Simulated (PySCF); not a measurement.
C₃H₅BO₂, SMILES CC#CB(O)O. Atoms are numbered in the order given.

```xyz
11

C     -3.0103     0.3384     0.2572
C     -1.5689     0.1911     0.1308
C     -0.3484     0.0810     0.0171
B      1.1736    -0.1060    -0.1087
O      1.9530     0.9303    -0.5466
O      1.7853    -1.3008     0.2101
H     -3.3816    -0.0953     1.2094
H     -3.5391    -0.1782    -0.5714
H     -3.3124     1.4063     0.2318
H      2.8897     0.6591    -0.5728
H      1.1349    -1.9604     0.5077
```

Geometry: PBE-D3(BJ)/def2-SVP. The values are those of a single conformer.

Calculation: M06-2X/def2-TZVP (PySCF).

ESP charges are fitted to the potential on shells at 1.4 to 2.0 van der Waals radii. Atomic charges (e):

```
atom  Mulliken    IAO  meta-Löwdin  Löwdin  ESP fit
----  --------  -----  -----------  ------  -------
C1       -0.55  -0.42        -0.33   -0.29    -0.64
C2        0.03      …         0.00   -0.07     0.33
C3       -0.14  -0.23        -0.21    0.01    -0.62
B4        0.35      …         0.47   -0.88     0.82
O5       -0.44  -0.56        -0.53    0.18    -0.64
O6       -0.46  -0.58        -0.55    0.16    -0.72
H7        0.17      …         0.14    0.15     0.20
H8        0.17      …         0.14    0.15     0.20
H9        0.18      …         0.14    0.15     0.22
H10       0.34   0.37         0.35    0.22     0.42
H11       0.34   0.38         0.36    0.22     0.43
```

Question: What belongs in the gaps? (Estimate from the structure and the level; the computed values follow.)

Answer: 
- C2, IAO: 0.01
- B4, IAO: 0.54
- H7, IAO: 0.17
- H8, IAO: 0.17
- H9, IAO: 0.17

Computed Mayer and Wiberg (Löwdin basis) orders of the bonds:
```
bond    Mayer  Wiberg
------  -----  ------
C1–C2    0.90    1.38
C2–C3    2.78    2.68
C3–B4    1.12    1.20
B4–O5    1.33    1.98
B4–O6    1.26    1.95
C1–H7    0.97    0.88
C1–H8    0.97    0.88
C1–H9    0.97    0.88
O5–H10   0.86    0.93
O6–H11   0.86    0.94
```
